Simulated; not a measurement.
Consider the substitution at a C–Ga bond: `[SiH3][CH]([SiH3])[GaH2]` + H₂S → `[SiH3]C([SiH3])S` + `[GaH3]`.

Computed with an electronic-structure code on PBE0-D4/def2-TZVP structures; ΔE is electronic, products minus reactants. CBS: MP2 limit from def2 TZ/QZ plus the TZ coupled-cluster correction, frozen cores. This one scheme is used for every species. DFT in def2-TZVPP. B3LYP here is the variant with VWN-RPA as its local correlation; programs differ in this. For Ga outer-core shells are correlated without core-valence functions, which leaves a few kJ/mol of doubt a bond. Scalar relativity is left out up to krypton. Each species was taken in one conformer, which may not be the lowest.

`[SiH3][CH]([SiH3])[GaH2]`:

Z-matrix (Å, degrees):
```
Si
C 1 1.868
H 1 1.488 2 111.4
H 1 1.493 2 111.4 3 120.3
H 1 1.488 2 109.9 3 -120.6
Si 2 1.866 1 110.7 3 73.3
Ga 2 1.973 1 109.1 3 -163.2
H 2 1.096 1 108.7 3 -46.1
H 6 1.488 2 109.9 1 66.9
H 6 1.490 2 111.7 1 -53.3
H 6 1.490 2 111.0 1 -173.7
H 7 1.568 2 119.0 1 120.0
H 7 1.568 2 118.9 1 -59.1
```

H₂S:

Cartesian coordinates in Å:
```
S 0.367 -0.319 -0.384
H 0.038 -0.451 0.909
H -0.405 0.770 -0.525
```

`[SiH3]C([SiH3])S`:

Cartesian coordinates in Å:
```
Si -0.161 -1.413 0.845
C 0.638 -0.083 -0.214
Si -0.533 1.005 -1.201
S 1.705 0.966 0.833
H -1.026 -2.297 0.016
H -1.004 -0.747 1.873
H 0.884 -2.228 1.514
H 1.327 -0.569 -0.914
H 0.240 1.961 -2.033
H -1.387 1.758 -0.245
H -1.408 0.178 -2.077
H 0.726 1.467 1.604
```

`[GaH3]`:

Z-matrix (Å, degrees):
```
Ga
H 1 1.568
H 1 1.568 2 120.0
H 1 1.568 2 120.0 3 -179.9
```

```tsv
level	ΔE (kJ/mol)
r2SCAN-D4	75.1
B3LYP-D4	70.5
ωB97M-V	71.2
PBE	69.4
HF/def2-TZVPP	69.4
CCSD(T)/def2-TZVPP	79.9
MP2/def2-QZVPP	82.0
MP2/CBS(def2)	83.0
```

What does CCSD(T)/CBS give? (Estimate.)

The program gave: +81.7 kJ/mol. The listed levels differ from it by -6.6, -11.2, -10.5, -12.3, -12.3, -1.8, 0.3, 1.3 kJ/mol.

Largest T1 diagnostic among the species: 0.013.

In def2-TZVPP, CCSD(T) changes the Hartree–Fock value by +10.5 kJ/mol (the triples alone add −0.1 kJ/mol) and MP2 changes it by +11.8 kJ/mol.

CCSD(T)/CBS has its own doubt, a few kJ/mol and more with outer-core shells, so smaller differences from it don't rank the levels.

Wall-clock times of runs on species here (3 to 13 atoms): B97M-V/def2-TZVPP single point (3 runs), 0.55 to 14 s each on 2 to 4 threads; B3LYP-D4/def2-TZVPP single point (4 runs), 0.25 to 9 s each on 2 to 4 threads; wB97M-V/def2-TZVPP single point (4 runs), 0.7 to 19 s each on 2 to 4 threads; PBE0-D4/def2-TZVP relaxation (4 runs), 0.6 s to 2.4 min each on 2 to 4 threads; CCSD(T)/def2-QZVPP single point (2 runs), 8 to 29 s each on 2 threads; CCSD(T)/def2-TZVPP single point (4 runs), 0.3 s to 5.1 min each on 2 to 4 threads. They ran on Arm Neoverse V1 or Arm Neoverse V2 (where recorded). Some hosts were shared, so the times are rough. The program was a development build.
